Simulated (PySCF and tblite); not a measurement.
C₄H₇F₃O, numbered as in [CH3:1][O:2][CH2:3][CH2:4][C:5]([F:6])([F:7])[F:8].

Free energies: PBE0-D3(BJ)/def2-TZVP on PBE0-D3(BJ)/def2-SVP structures plus GFN2-xTB thermal terms, symmetry and mirror images included. Conformers within 4 kcal/mol (GFN2-xTB free energy) were kept, 7 at most. Couplings: B3LYP/pcSseg-1 with pcJ-1 on H, F (gas phase; spin-dipole term only for pairs with B, N, F, Si or P). Couplings are for ¹⁹F, ¹H; a prime marks the second kind of pair between the same two sets of atoms. Codes: tblite and PySCF.

Torsions listed: C1–O2–C3–C4, O2–C3–C4–C5. Of a mirror pair one member is shown.

```csv
conformer,shape,weight %
1,"-179°, -179°",60.3
2,"-176°, 69°",27.7
3,"76°, 174°",9.3
4,"-68°, -57°",2.7
```

**Question.** Give the couplings in each conformer and the averages at 298.15 K (pairs that fast motion interchanges averaged).

**Answer.** 
```csv
coupling,pairs,1,2,3,4,average (Hz)
"³J(H4,F6)",6,10.2,9.7,10.2,9.8,10.1
"²J(H1,H1)",3,-11.4,-11.4,-11.6,-11.5,-11.5
"²J(H3,H3)",1,-9.2,-11.0,-13.6,-14.3,-10.3
"³J(H3,H4)",2,5.3,8.9,5.1,8.5,6.4
"³J(H3,H4′)",2,14.1,2.6,14.0,4.2,10.6
"²J(H4,H4)",1,-15.5,-16.4,-14.8,-16.9,-15.7
```

Computed couplings to fluorine can be off by tens of per cent at such levels.

F–F couplings are left out: such levels miss them by tens of Hz and can give the wrong sign.

Timing: a run of the calculation behind this (15 atoms in its input) took 10 min of wall time on one thread of Intel Xeon Platinum 8259CL. The host was shared, so the time is rough.
